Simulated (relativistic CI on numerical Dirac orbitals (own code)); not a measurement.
**What each ingredient does to the levels of Pa44+**

Base calculation: Dirac-Coulomb-Breit CI, orbitals from a KLI potential per configuration, model QED, unscaled Slater integrals.

CI space (outside the closed core [Ar] 3d10): 4s2.4p6.4d10.4f, 4s2.4p6.4d9.4f2, 4s2.4p5.4d10.4f2, 4s2.4p6.4d10.5s, 4s2.4p6.4d10.5p, 4s.4p6.4d10.4f2, 4s2.4p6.4d10.5d, 4s2.4p6.4d9.4f.5s, 4s2.4p6.4d10.5f, 4s2.4p6.4d9.4f.5p, 4s2.4p6.4d10.5g, 4s2.4p6.4d10.6s, 4s2.4p5.4d10.4f.5s, 4s2.4p6.4d10.6p, 4s2.4p6.4d9.4f.5f, 4s2.4p6.4d10.6d, 4s2.4p6.4d10.6f, 4s.4p6.4d10.5s2, 4s2.4p6.4d10.7s, 4s2.4p5.4d10.4f.5d, 4s2.4p6.4d10.7p, 4p6.4d10.4f3, 4p6.4d9.4f4, 4p5.4d10.4f4. Double excitations out of closed p, d and f shells are left out; levels of such configurations are missing from the list, as are those of other unlisted configurations, and high levels can miss mixing partners. These lack a partner that the ground configuration has and come out too high: 4s2.4p6.4d9.4f.5s, 4s2.4p6.4d9.4f.5p, 4s2.4p5.4d10.4f.5s, 4s2.4p6.4d9.4f.5f, 4s2.4p5.4d10.4f.5d.

The lowest level and the first level of each name with at least 55 % of one term (blank where a level has no safe partner in the second run):

```json
{"Level": "4s2.4p6.4d10.4f 2F°_5/2", "Base (cm⁻¹)": "0", "Shift (cm⁻¹)": "0"}
{"Level": "4s2.4p6.4d10.4f 2F°_7/2", "Base (cm⁻¹)": "115236", "Shift (cm⁻¹)": "-115236"}
{"Level": "4s2.4p6.4d9.4f2 4F_3/2", "Base (cm⁻¹)": "2240288", "Shift (cm⁻¹)": "-64422"}
{"Level": "4s2.4p6.4d9.4f2 4P_1/2", "Base (cm⁻¹)": "2354492", "Shift (cm⁻¹)": ""}
{"Level": "4s2.4p6.4d9.4f2 4K_15/2", "Base (cm⁻¹)": "2379473", "Shift (cm⁻¹)": "-147130"}
{"Level": "4s2.4p6.4d9.4f2 2D_3/2", "Base (cm⁻¹)": "2433344", "Shift (cm⁻¹)": "-171276"}
{"Level": "4s2.4p6.4d9.4f2 4I_15/2", "Base (cm⁻¹)": "2494862", "Shift (cm⁻¹)": ""}
{"Level": "4s2.4p6.4d9.4f2 2K_15/2", "Base (cm⁻¹)": "2571752", "Shift (cm⁻¹)": ""}
```

At this charge energies of transitions that change n are usually good to better than 1 %, and those within a shell (Δn = 0) to a few per cent.

Question: One thing was changed in a second run, which moved the levels as shown. Which?
A. QED terms removed
B. configuration mixing switched off
C. Breit term removed
D. non-relativistic limit

Answer: D. Non-relativistic limit. Without relativity the fine structure collapses and s electrons lose their extra binding.

LS names give the leading component of a level, which can be under half, so a name can repeat, a term be missing and a line seem to break the LS rules.

Time and hardware: of two timed runs behind this, the shorter took 1.4 s of wall time and the longer 2.5 s, on one thread of Arm Neoverse V2. The hosts were shared with other jobs, which can slow a run.
